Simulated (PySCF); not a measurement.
Bonds: Ti1-C2, Ti1-C3, Ti1-C4, Ti1-O5, O5-Si6. C2 carries H7, H8, H9; C3 carries H10, H11, H12; C4 carries H13, H14, H15; Si6 carries H16, H17, H18.

No solvent model, rapidly exchanging positions averaged, one conformer, no relativistic terms. PBE0-D3(BJ)/def2-SVP structure; shieldings: GIAO B3LYP/pcSseg-1 (pcSseg-2 on Ti); PySCF.

Scale: $^{13}$C (σ = 179.24 ppm) and $^{1}$H (σ = 31.38 ppm) and $^{29}$Si (σ = 337.86 ppm) vs TMS; $^{49}$Ti (σ = -1001.30 ppm) against TiCl4; $^{17}$O (σ = 334.04 ppm) against H2O (reference shieldings calculated alike).

```
                           atoms    nucleus  count  δ (ppm)
                        C2/C3/C4   $^{13}$C      3     61.1
                             Ti1  $^{49}$Ti      1      733
                             Si6  $^{29}$Si      1        ?
                     H16/H17/H18    $^{1}$H      3        ?
H7/H8/H9/H10/H11/H12/H13/H14/H15    $^{1}$H      9     1.44
                              O5   $^{17}$O      1    323.5
```

Q: Fill in the missing shifts.

A: 
- H16/H17/H18: 5.23 ppm, hydrogen on a silicon bonded to O
- Si6: -41.0 ppm, silicon bonded to O, 3 H

Shifts are as computed, not scaled to solution data. Of 1211 compounds with measured shifts, 218 miss one by over three times the rms of a fit or turn the order of signals round; such compounds aren't used in these exercises. Unscaled 17O shifts of doubly bonded oxygen tend to come out too high, by tens of ppm or more. Experimental scales use liquid or dissolved standards, which lie at an offset from isolated H2O (liquid H2O: subtract about 36 ppm).

The B3LYP/pcSseg-1 Ti:pcSseg-2 NMR shielding run behind this (18 atoms in its input) needed 24 s of wall time on one thread of AMD EPYC 9R45, with a peak memory of 1.2 GiB. The host was shared, so the time is rough.
